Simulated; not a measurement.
Isolated molecules relaxed with PBE0-D4/def2-TZVP; ΔE leaves out vibrations. CBS: MP2 limit from def2 TZ/QZ plus the TZ coupled-cluster correction, frozen cores. def2 core potentials past Kr. For Br, In outer-core shells are correlated without core-valence functions, which leaves a few kJ/mol of doubt a bond. Scalar relativity is left out up to krypton. Each species was taken in one conformer, which may not be the lowest.

Consider the formal exchange of groups at a C–Zn bond: `[CH3][Zn][N](C)C` + `[NH2][InH][Br]` → `[CH3][In]([NH2])[Br]` + `C[N](C)[ZnH]`.

| species | CCSD(T)/CBS(def2) energy (Eh) |
| --- | --- |
| `[CH3][Zn][N](C)C` | -1952.64462 |
| `[NH2][InH][Br]` | -2819.69701 |
| `[CH3][In]([NH2])[Br]` | -2858.97077 |
| `C[N](C)[ZnH]` | -1913.37223 |

Problem. Work out ΔE.

Solution. ΔE = (-2858.97077) + (-1913.37223) − (-1952.64462) − (-2819.69701) = -0.00137 Eh = -3.6 kJ/mol.

Problem. What do rigid-rotor, harmonic-oscillator terms from PBE0-D4/def2-TZVP frequencies (298.15 K, 1 bar) make of the CCSD(T)/CBS value? (Estimate.)

Solution. The program gave: ΔZPE = +1.8 kJ/mol, ΔH = -2.2 kJ/mol, ΔS = -16 J/(mol·K), ΔG = +2.6 kJ/mol. Modes under 50 cm⁻¹ make the entropy rough.

Largest T1 diagnostic among the species: 0.015.

At CCSD(T), def2-SVP lies +5.1 kJ/mol from the extrapolated value and def2-TZVPP −1.3 kJ/mol. Leaving LDA and LC-ωPBE aside and taking each functional with its dispersion term where it has one, the values, not all of them listed here, spread over 3.7 kJ/mol, from BLYP-D4 to B97M-V. LDA lies +3.9 kJ/mol from PBE without D4.

Wall times of runs on species here (6 to 14 atoms): BLYP-D4/def2-TZVPP single point (4 runs), 1.2 to 5.5 s each on 2 to 4 threads; PBE0-D4/def2-TZVP vibrational analysis (4 runs), 66 s to 2.3 min each on 2 to 4 threads, plus one NVIDIA H100 GPU for one of the runs. They ran on Arm Neoverse V2 or Intel Xeon 6975P-C (where recorded). Some hosts and some GPUs were shared with other jobs. The program was a development build.
